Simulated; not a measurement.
**Redistribution: C3H7Cl + C2F3I → C3H7I + C2ClF3**

Species: C3H7Cl (1-chloropropane) `CCCCl`, singlet; C2F3I (trifluoroiodoethylene) `FC(F)=C(F)I`, singlet; C3H7I (1-iodopropane) `CCCI`, singlet; C2ClF3 (chlorotrifluoroethylene) `FC(F)=C(F)Cl`, singlet. The partners trade Cl for I; both sit on C, so the bond types are kept.

Shapes, held fixed at every level: PBE0-D4/def2-TZVP. Flexible molecules stand in one conformer, not always the lowest. Programs: an electronic-structure code. Electronic energies: no zero-point or thermal term.

```json
{"level": "r2SCAN-D4/def2-TZVPP", "kind": "meta-GGA", "ΔE (kJ/mol)": "-5.7", "less CCSD(T)/def2-TZVPP": "-0.9", "core time (sum over the molecules)": "44 s"}
{"level": "wB97M-V/def2-TZVPP", "kind": "range-separated hybrid", "ΔE (kJ/mol)": "-3.0", "less CCSD(T)/def2-TZVPP": "+1.8", "core time (sum over the molecules)": "97 s"}
{"level": "wB97X-V/def2-TZVPP", "kind": "range-separated hybrid", "ΔE (kJ/mol)": "-2.4", "less CCSD(T)/def2-TZVPP": "+2.4", "core time (sum over the molecules)": "68 s"}
{"level": "B2PLYP/def2-TZVPP", "kind": "double hybrid", "ΔE (kJ/mol)": "-3.7", "less CCSD(T)/def2-TZVPP": "+1.1", "core time (sum over the molecules)": "69 s"}
{"level": "MP2/def2-TZVPP", "kind": "perturbation theory", "ΔE (kJ/mol)": "-6.7", "less CCSD(T)/def2-TZVPP": "-1.9", "core time (sum over the molecules)": "–"}
{"level": "CCSD/def2-TZVPP", "kind": "coupled cluster or CI", "ΔE (kJ/mol)": "-4.2", "less CCSD(T)/def2-TZVPP": "+0.6", "core time (sum over the molecules)": "–"}
{"level": "CCSD(T)/def2-TZVPP", "kind": "coupled cluster or CI", "ΔE (kJ/mol)": "-4.8", "less CCSD(T)/def2-TZVPP": "0.0", "core time (sum over the molecules)": "12 min"}
```

The highest level, CCSD(T)/def2-TZVPP, gives ΔE = -4.8 kJ/mol; the levels span -6.7 to -2.4. The column of differences is taken from that level and isn't an error. No measured value is set beside it here. For atoms past krypton def2 sets carry core potentials with scalar relativity. Outer-core shells of I are correlated, in sets that cover them unevenly. Core time is wall time times threads, on shared x86 and Arm servers, and rough.

Run times: 24 timed runs behind this (inputs of 6 to 11 atoms) took 1.9 s to 7.6 min of wall time each (median 7.8 s), on 1 to 4 threads of various Arm Neoverse and Intel Xeon processors (where recorded). For example: r2SCAN-D4/def2-TZVPP single point (4 runs), 1.9 to 7.5 s each on 2 to 4 threads; wB97X-V/def2-TZVPP single point (4 runs), 3.6 to 12 s each on 2 to 4 threads; PBE0-D4/def2-TZVP vibrational analysis (2 runs), 48 s to 3.3 min each on 2 to 4 threads; CCSD(T)/def2-TZVPP single point (4 runs), 45 s to 7.6 min each on 2 to 4 threads. This isn't a like-for-like benchmark. Some hosts were shared with other jobs. The program was a development build.
